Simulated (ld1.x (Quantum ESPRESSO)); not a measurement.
**Scattering properties, TM potential for Hg**

- Element: Hg (Z = 80)
- Generator: ld1.x (Quantum ESPRESSO) 7.5
- Type: norm-conserving Troullier–Martins (Kleinman–Bylander form)
- Functional: LDA (PZ)
- Relativity: scalar-relativistic
- Frozen core: [Kr] 4d10 4f14
- Valence charge: 20
- Reference configuration: 5s2 5p6 5d10 6s2 6p0
- Partial waves: 5p (bound): rc 1.20 bohr; 5d (bound): rc 2.35 bohr; 5s (bound): rc 1.00 bohr
- Local potential: the s channel
- Core correction: Bessel-smoothed model core inside 0.90 bohr

Occupied shells without a wave of their own: 6s. They enter only through the test configuration that unscreens the potential, and ld1.x also counts them in the model core charge.

The phase is arctan(r·u′/u) with u = r·R(r), unwrapped; energies in Ry, scanned from -11 to 5 Ry. A pole is an energy at which the radial function vanishes at the test radius. The pseudo phase is shifted by a multiple of π to meet the all-electron one at the reference energy, and phase errors are pseudo minus all-electron; the curves can meet again beyond the range given. Levels narrower than the energy grid can be missing from the lists of poles. n/a: not evaluated, since a narrow level or a reset projector energy made the automatic matching unsafe.

Task: For each channel, where are the poles, and over which energies does the pseudopotential scatter like the atom?

Result:

| channel | radius (bohr) | reference energy (Ry) | poles, all-electron | poles, pseudo | unbroken range about the reference energy with phases within 0.05 rad | phase error 1 Ry above the reference energy (rad) |
| --- | --- | --- | --- | --- | --- | --- |
| s | 2.55 | -8.71 | 1.44 | 1.36 | n/a | n/a |
| p | 2.55 | -4.91 | -4.88, 3.25 | -4.88, 3.18 | the whole range | -0.000 |
| d | 2.55 | -0.74 | -0.43 | -0.43 | below 2.2 | +0.001 |

ld1.x takes every shell without a wave as core, so the model core holds the 6s electrons as well and exchange and correlation see them twice. This cancels in the reference configuration, but the file is broken for other ones, and its errors say nothing about a proper core correction.

Phases in the p channel:

| E (Ry) | all-electron | pseudo |
| --- | --- | --- |
| -11.00 | 1.448 | 1.449 |
| -10.76 | 1.447 | 1.447 |
| -10.52 | 1.446 | 1.446 |
| -10.28 | 1.444 | 1.444 |
| -10.04 | 1.442 | 1.442 |
| -9.80 | 1.441 | 1.441 |
| -9.56 | 1.439 | 1.439 |
| -9.32 | 1.437 | 1.437 |
| -9.08 | 1.435 | 1.435 |
| -8.84 | 1.433 | 1.433 |
| -8.60 | 1.431 | 1.431 |
| -8.36 | 1.428 | 1.428 |
| -8.12 | 1.426 | 1.426 |
| -7.88 | 1.423 | 1.423 |
| -7.64 | 1.421 | 1.421 |
| -7.40 | 1.418 | 1.418 |
| -7.16 | 1.415 | 1.415 |
| -6.92 | 1.411 | 1.411 |
| -6.68 | 1.408 | 1.408 |
| -6.44 | 1.404 | 1.404 |
| -6.20 | 1.399 | 1.399 |
| -5.96 | 1.394 | 1.394 |
| -5.72 | 1.387 | 1.387 |
| -5.48 | 1.377 | 1.377 |
| -5.24 | 1.358 | 1.358 |
| -5.00 | 1.238 | 1.238 |
| -4.76 | -1.702 | -1.702 |
| -4.52 | -1.741 | -1.741 |
| -4.28 | -1.756 | -1.756 |
| -4.04 | -1.767 | -1.767 |
| -3.80 | -1.777 | -1.777 |
| -3.56 | -1.786 | -1.786 |
| -3.32 | -1.796 | -1.797 |
| -3.08 | -1.808 | -1.808 |
| -2.84 | -1.820 | -1.820 |
| -2.60 | -1.833 | -1.833 |
| -2.36 | -1.849 | -1.849 |
| -2.12 | -1.867 | -1.867 |
| -1.88 | -1.889 | -1.889 |
| -1.64 | -1.915 | -1.915 |
| -1.40 | -1.947 | -1.948 |
| -1.16 | -1.988 | -1.989 |
| -0.92 | -2.042 | -2.044 |
| -0.68 | -2.117 | -2.120 |
| -0.44 | -2.225 | -2.231 |
| -0.20 | -2.392 | -2.401 |
| 0.04 | -2.662 | -2.679 |
| 0.28 | -3.077 | -3.105 |
| 0.52 | -3.563 | -3.594 |
| 0.76 | -3.945 | -3.968 |
| 1.00 | -4.186 | -4.202 |
| 1.24 | -4.337 | -4.349 |
| 1.48 | -4.437 | -4.446 |
| 1.72 | -4.507 | -4.515 |
| 1.96 | -4.559 | -4.566 |
| 2.20 | -4.600 | -4.606 |
| 2.44 | -4.633 | -4.639 |
| 2.68 | -4.661 | -4.666 |
| 2.92 | -4.684 | -4.690 |
| 3.16 | -4.705 | -4.711 |
| 3.40 | -4.724 | -4.730 |
| 3.64 | -4.742 | -4.748 |
| 3.88 | -4.759 | -4.765 |
| 4.12 | -4.775 | -4.782 |
| 4.36 | -4.792 | -4.799 |
| 4.60 | -4.808 | -4.817 |
| 4.84 | -4.826 | -4.836 |

Run time: the calculation behind this needed 3 s on one thread (processor not recorded).
